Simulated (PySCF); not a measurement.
**Static response to an electric field**

Species: Ni(CS)2(CO)2, C₄NiO₂S₂ (singlet state).
Structure used (PBE0-D3(BJ)/def2-SVP), in Å, numbered top down from 1:
```
atom  x, y, z in Å
Ni1   -0.031   -0.012   -0.023
C2    -0.095    0.014    1.764
S3    -0.084    0.034    3.306
C4     1.669   -0.040   -0.573
S5     3.152   -0.052   -0.994
C6    -0.846    1.473   -0.697
O7    -1.322    2.422   -1.106
C8    -0.900   -1.485   -0.658
O9    -1.410   -2.424   -1.046
```

Level: wB97X-D/def2-SVPD (PySCF), static field, nuclei fixed, core orbitals frozen in the response. The polarisability tensor in these axes (au):

```
x   146.47  -0.42 -18.35
y    -0.42 104.39   0.82
z   -18.35   0.82 157.99
```

Q: Give the principal values, the mean and the anisotropy Δα = √{½[(α1 − α2)² + (α2 − α3)² + (α1 − α3)²]}.

A: Principal values 104.38, 133.00 and 171.47 au; mean 136.28 au = 20.19 Å³ = 22.47 × 10⁻⁴⁰ C²·m²/J; Δα = 58.31 au (43 % of the mean).

Q: What is the dipole moment, and where does it point?

A: (0.94, 0.01, 0.70) D, 1.17 D in size, pointing from the negative to the positive side. Measured along this direction, the outermost atoms are O9 and O7 at the negative end and S5 and S3 at the positive end.

Q: Give the principal axes and the span of the nuclei along them.

A: Largest value along (-0.59, 0.01, 0.81), where the nuclei span 5.38 Å; middle along (0.81, 0.01, 0.59), 3.72 Å; least along (0.00, 1.00, -0.01), 4.85 Å. The strongest response lies along the longest span, while the other two are in reverse order.

Q: What depolarisation ratio follows for Rayleigh scattering of linearly polarised light, taking the static tensor?

A: ρ = 3Δα²/(45ᾱ² + 4Δα²) = 10201.3/(835757 + 13601.8) = 0.012.

Q: Find the Langevin capture rate constant for NH4+ (18.034 u) meeting this molecule (201.869 u), k = 2.342 × 10⁻⁹ cm³/s × √(α in Å³ / reduced mass in u).

A: The reduced mass is 16.56 u, so k = 2.59 × 10⁻⁹ cm³/s. The formula leaves out the permanent dipole, which adds to the capture rate.

Q: In TDDFT the mean static polarisability is Σ f/ω² over all singlet excitations (ω in hartree). How much of it do the 15 lowest give? Their energies (eV) and oscillator strengths: 3.35, 0.0001; 3.41, 0.0000; 3.54, 0.0094; 3.62, 0.0004; 3.70, 0.0056; 3.73, 0.0017; 3.82, 0.0008; 3.84, 0.0000; 3.90, 0.0015; 3.94, 0.0116; 4.52, 0.0390; 4.59, 0.1757; 4.75, 0.0439; 4.79, 0.0002; 4.80, 0.0003.

A: They add up to 10.68 au, 7.8 % of the 136.28 au; the largest single term is 6.17 au, from the state at 4.59 eV. Terms in order: 0.00, 0.00, 0.56, 0.02, 0.30, 0.09, 0.04, 0.00, 0.07, 0.55, 1.42, 6.17, 1.44, 0.01, 0.01 au. Higher excitations give the rest. The strengths listed sum to 0.290.

Q: In a dilute gas of rigid molecules at 273 K, how does the orientational term μ²/3kT compare with the electronic polarisability?

A: In Gaussian units μ²/3kT = 12.14 Å³ against 20.19 Å³, a ratio of 0.60; the Debye molar polarisation (4π/3)N_A(α + μ²/3kT) is 81.6 cm³/mol, leaving out the vibrational part.

Geometry: PBE0-D3(BJ)/def2-SVP; no solvent, vibrations or thermal averaging.

Timing: the TDDFT wB97X-D/def2-SVPD run behind this (9 atoms in its input) took 2.4 min of wall time on one thread of Arm Neoverse N1, with a peak memory of 1 GiB. The host was shared with other jobs.
